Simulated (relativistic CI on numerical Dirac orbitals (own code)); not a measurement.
**Th LXXV: q coefficients and field-shift factors**

These numbers are calculated, not measured: Dirac-Coulomb-Breit CI, KLI orbitals optimised for each configuration, derivatives by finite differences, unscaled Slater integrals, QED left out (own radial code, finite nucleus).

Configuration list (outside the closed core [Ne]): 3s²3p⁴, 3s²3p³3d, 3s3p⁵, 3p⁶, 3s3p⁴3d, 3s3p³3d². Double excitations out of closed p, d and f shells are left out; levels of such configurations are missing from the list, as are those of other unlisted configurations, and high levels can miss mixing partners.

With x = (α/α₀)² − 1 an excitation energy changes as ω = ω₀ + qx; K = 2q/ω₀ is the relative enhancement. Terms are leading LS components, so labels can repeat. The field-shift factor is F = δν/δ⟨r²⟩ for the transition from the lowest level.

Lowest level 3s²3p⁴ ³P2.

| Level | ω₀ (cm⁻¹) | q (cm⁻¹) | K | F (GHz/fm²) |
| --- | --- | --- | --- | --- |
| 3s²3p⁴ ¹S0 | 225768 | 14920 | 0.132 | 8.66 |
| 3s²3p³3d ³D°2 | 2442245 | 224200 | 0.184 | 83.7 |
| 3s²3p³3d ³P°0 | 2537153 | 242900 | 0.191 | 81.5 |
| 3s²3p³3d ³F°3 | 2538022 | 222600 | 0.175 | 92.8 |
| 3s²3p³3d ³D°1 | 2538788 | 237300 | 0.187 | 59.1 |
| 3s²3p³3d ³F°4 | 4079065 | 1.868e+06 | 0.916 | 197 |
| 3s²3p³3d ³D°2 | 4171453 | 1.906e+06 | 0.914 | 118 |
| 3s²3p³3d ³D°3 | 4359190 | 1.9e+06 | 0.872 | 172 |
| 3s²3p³3d ³D°1 | 4481928 | 1.919e+06 | 0.856 | 170 |
| 3s²3p⁴ ³P1 | 7377897 | 1.021e+07 | 2.77 | -4110 |
| 3s²3p⁴ ¹D2 | 7472713 | 1.019e+07 | 2.73 | -4130 |
| 3s3p⁵ ³P°2 | 9451866 | 1.087e+07 | 2.3 | -32400 |
| 3s²3p³3d ⁵D°1 | 9601749 | 1.059e+07 | 2.21 | -15400 |

At this charge energies of transitions that change n are usually good to better than 1 %, and those within a shell (Δn = 0) to a few per cent.
